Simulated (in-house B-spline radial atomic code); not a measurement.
A run on B⁻ that did not converge. Method: non-relativistic BHandHLYP, spin-polarised, spherical fractional occupations, exact exchange averaged over the configuration, point nucleus; computed with a B-spline radial code for spherical atoms.

Command:
```bash
python run_scf.py task.json out
```
Settings:
```
Z                5
configuration    [He] 2s2 2p2
hamiltonian      nr
method           bhandhlyp
spin_polarised   True
exact_exchange   averaged over the configuration
```

First and last ten iterations of the last attempt (damped for 15 steps, keeping 80 % of the old Fock matrix, then DIIS):
```
 iter        energy (Eh)    residual
    1         -24.184264    9.07e-02
    2         -24.478104    5.32e-02
    3         -24.565248    3.61e-02
    4         -24.612433    2.36e-02
    5         -24.636918    1.49e-02
    6         -24.649062    9.03e-03
    7         -24.654821    5.18e-03
    8         -24.305694    3.55e-02
    9         -24.635580    1.49e-02
   10         -24.647826    9.54e-03
  111         -24.306705    3.48e-02
  112         -24.306364    3.48e-02
  113         -24.306915    3.48e-02
  114         -24.307275    3.49e-02
  115         -24.306683    3.50e-02
  116         -24.306538    3.50e-02
  117         -24.306453    3.51e-02
  118         -24.305974    3.52e-02
  119         -24.300975    3.67e-02
  120         -24.655584    5.55e-03
 not converged after 120 iterations
```

The smallest residual met was 9.6e-04; the threshold is about 1e-07. No energy from this run should be used. Run time, properties included: 1.2 s on 1 thread of Intel(R) Xeon(R) 6975P-C, with other jobs on the host.
